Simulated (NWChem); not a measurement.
|  | SMILES | formula | geometry optimised at |
|---|---|---|---|
| A | N[Si]Cl | SiNH2Cl, singlet | PBE0/def2-SVP |
| B | [NH]=[Hf]([F])[Cl] | HfNHClF | PBE0/def2-SVP |
| C | O=C/C=N/[SiH3] | C2H5NOSi | B3LYP/6-31G* (spherical d) |
| D | [CH3][In]([OH])[F] | CH4FInO | PBE0/def2-SVP |

Problem. Rank by dipole moment, lowest first, as NWChem gives it at LC-wPBE (HJS exchange hole, range parameter 0.4 per bohr)/def2-SVP; def2 core potentials past Kr. Flexible species stand in one conformer each, which need not be the lowest.

Solution. C (1.96 D), D (2.36 D), A (2.97 D), B (3.91 D)
